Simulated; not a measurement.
Reactions of `OC1([SiH3])CC1`.

Program: an electronic-structure code. Geometries: PBE0-D4/def2-TZVP. ΔE: electronic, gas phase. CBS: MP2 limit from def2 TZ/QZ plus the TZ coupled-cluster correction, frozen cores. This one scheme is used for every species. Functionals use def2-TZVPP. For Ga, Ge, Se outer-core shells are correlated without core-valence functions, which leaves a few kJ/mol of doubt a bond. Scalar relativity is left out up to krypton. One conformer a species, not always the lowest.

```
                                                                   reaction  r2SCAN-D4 (kJ/mol)  ωB97X-V (kJ/mol)  ωB97M-V (kJ/mol)
           `OC1([SiH3])CC1` + `[NH2][AlH2]` → `[NH2][AlH][SiH3]` + `OC1CC1`                 -20               -16               -10
                                     `OC1([SiH3])CC1` → `OC1CC1` + `[SiH2]`                 248               237               224
 `OC1([SiH3])CC1` + `[CH2]1[NH][AlH]1` → `[SiH3][N]1[CH2][AlH]1` + `OC1CC1`                 -77               -77               -77
`OC1([SiH3])CC1` + `[SiH3][NH][GeH3]` → `[SiH3][SiH2][NH][GeH3]` + `OC1CC1`                 -11                -8                -2
                                `OC1([SiH3])CC1` + H₂ → `[SiH3]C1CC1` + H₂O                -102              -103              -106
                                `OC1([SiH3])CC1` + H–F → `OC1(F)CC1` + SiH₄                  28                26                31
                           `OC1([SiH3])CC1` + HCl → `[SiH3]C1(Cl)CC1` + H₂O                 -24               -23               -25
                           `OC1([SiH3])CC1` + H₂Se → `OC1([SeH])CC1` + SiH₄                  23                23                25
                                           `OC1([SiH3])CC1` → `C=CCO[SiH3]`                -102               -99              -106
 `OC1([SiH3])CC1` + `[OH][Ga]([F])[F]` → `[F][Ga]([F])[O][SiH3]` + `OC1CC1`                -100              -103              -102
```

Q: Give the CCSD(T)/CBS values in the same order. (Best estimate.)

A: The calculation gave: -15, 229, -78, -5, -113, 47, -33, 23, -116, -103 kJ/mol.

Largest T1 diagnostic: 0.015, for `[CH2]1[NH][AlH]1`.

Wall times of runs on species here (2 to 13 atoms): PBE0-D4/def2-TZVPP single point (22 runs), 0.05 to 4.8 s each; r2SCAN-D4/def2-TZVPP single point (22 runs), 0.2 to 8 s each; wB97X-V/def2-TZVPP single point (22 runs), 0.15 to 13 s each; wB97M-V/def2-TZVPP single point (22 runs), 0.15 to 19 s each; CCSD(T)/def2-TZVPP single point (22 runs), 0.1 s to 5.3 min each; PBE0-D4/def2-TZVP vibrational analysis (19 runs), 0.15 s to 3.4 min each. They ran on 2 to 4 threads of various AMD EPYC, Arm Neoverse and Intel Xeon processors (where recorded). Some hosts were shared, and the program was a development build.
